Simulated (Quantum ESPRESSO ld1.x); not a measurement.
All-electron atom: the americium ion Am53+ in [Kr] 4d6.

Method: scalar-relativistic Kohn-Sham, LDA (Slater exchange, VWN5 correlation), spin-polarised, spherical densities, point nucleus; open shells are filled with parallel spins first; computed with ld1.x of Quantum ESPRESSO 7.5.

Energy parts (Ry):
total: -56625.437
kinetic: 68428.570
electron-nucleus: -135547.025
Hartree: 11234.568
exchange-correlation: -741.550

Orbitals (lengths in bohr, moments of r in powers of bohr):
orbital  occ.  eigenvalue (Ry)  <1/r>
1s up       1         -9432.64  130.6
1s down     1         -9432.62  130.6
2s up       1         -1950.51  30.77
2s down     1         -1950.06  30.78
2p up       3         -1636.96  25.17
2p down     3         -1636.57  25.17
3s up       1         -643.775  11.41
3s down     1         -643.472  11.42
3p up       3         -556.895  9.858
3p down     3         -556.569  9.861
3d up       5         -487.322  9.107
3d down     5         -486.908  9.108
4s up       1         -292.649  5.415
4s down     1         -291.666  5.414
4p up       3         -261.227  4.824
4p down     3         -260.264  4.821
4d up       5         -233.703  4.476
4d down     1         -232.732  4.474
5s up       0         -165.624  3.085
5s down     0         -165.134  3.077
5p up       0         -151.505  2.816
5p down     0         -151.065  2.809

The highest occupied level is 4d down at -3166.5 eV. For comparison, the ionisation energy in NIST's Atomic Spectra Database is 3178 eV (theoretical). In exact Kohn-Sham theory the highest level is minus the ionisation energy; the functional's error, spin-orbit coupling or QED terms that a run lacks, the filling of open shells and the uncertainty of a tabulated value can all part the two.

Beside tabulated values, note that scalar-relativistic runs lack spin-orbit coupling.

The calculation behind this took 0.89 s on one thread (processor not recorded).
